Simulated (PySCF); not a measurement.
# Correlation energy of Ba (barium, neutral)

[Xe] 5d2, high-spin 3F determinant (an excited configuration). Computed with PySCF 2.14 in ANO-RCC-VTZP (8s7p4d2f1g, 72 functions), with scalar relativity by spin-free X2C-1e. Frozen: [Xe]; 2 electrons correlated.

With two correlated electrons CCSD is exact within the correlated space (frozen core and kept virtual orbitals).

| level | correlation energy (mhartree) |
| --- | --- |
| CCSD | -5.05 |

Diagnostics: T1 = 0.0013, D1 = 0.0018, largest double amplitude 0.035.

Spin-orbit coupling, absent here, splits the open shell strongly.

Cost of the coupled-cluster step: 1.8 s of wall time on 1 thread of Neoverse-N1 (shared host), for 2 correlated electrons.
